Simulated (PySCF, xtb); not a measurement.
CH6Cl2Si2, SMILES [SiH2](C[SiH2]Cl)Cl.

Geometry optimised at PBE0-D3(BJ)/def2-SVP. One conformer was computed; it need not be the lowest.

The numbers are results of C-PCM-M06-2X/def2-SVP in PySCF 2.14.0, not measurements.

The values are the electrostatic part of the solvation free energy, E(continuum) − E(gas) at the gas-phase geometry, in a cavity of scaled van der Waals radii (PySCF's table); cavitation and dispersion terms are not included. In vacuum the orbital gap is 10.79 eV. The dipole moment in vacuum is 1.80 D.

| solvent | ε | ΔG(elec) (kcal/mol) | dipole (D) | gap (eV) |
|---|---|---|---|---|
| water | 78.36 | -2.8 | 2.38 | 10.88 |
| chlorobenzene | 5.70 | -2.3 | 2.27 | 10.87 |
| ethylethanoate | 5.99 | -2.3 | 2.27 | 10.87 |

For comparison, GFN2-xTB/ALPB(water) (xtb, at the GFN2-xTB geometry, all terms of that model) gives -0.9 kcal/mol.
